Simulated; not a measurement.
Consider the ligand exchange at the Si–O bond: `OC(O)(F)O[SiH3]` + `O[CH2][AlH][Cl]` → `[SiH3]O[CH2][AlH][Cl]` + `OC(O)(O)F`.

Computed with an electronic-structure code on PBE0-D4/def2-TZVP structures; ΔE is electronic, products minus reactants. CBS: MP2 limit from def2 TZ/QZ plus the TZ coupled-cluster correction, frozen cores. Functionals use def2-TZVPP. Each species was taken in one conformer, which may not be the lowest.

Problem. Is it downhill or uphill in electronic energy at CCSD(T)/CBS, and by how much? (Best estimate.)

Solution. The calculation gave: Downhill: ΔE = -10.8 kJ/mol.

Problem. What do these levels give: PBE0-D4, PBE, r2SCAN, HF/def2-QZVPP, HF/CBS(def2), MP2/CBS(def2)? (Estimate.)

Solution. The calculation gave: PBE0-D4 -13.5, PBE -12.2, r2SCAN -13.7, HF/def2-QZVPP 1.9, HF/CBS(def2) 1.9, MP2/CBS(def2) -11.4 kJ/mol.

Largest T1 diagnostic among the species: 0.012.

In def2-TZVPP, CCSD(T) changes the Hartree–Fock value by −13.7 kJ/mol (the triples alone add −2.4 kJ/mol) and MP2 changes it by −14.4 kJ/mol.

Wall-clock times of runs on species here (8 to 11 atoms): PBE0-D4/def2-TZVPP single point (4 runs), 1.6 to 3.3 s each on 2 to 4 threads; PBE0-D4/def2-TZVP vibrational analysis (2 runs), 61 to 94 s each on 2 threads. They ran on various Arm Neoverse and Intel Xeon processors. The hosts were shared, and the program was a development build.
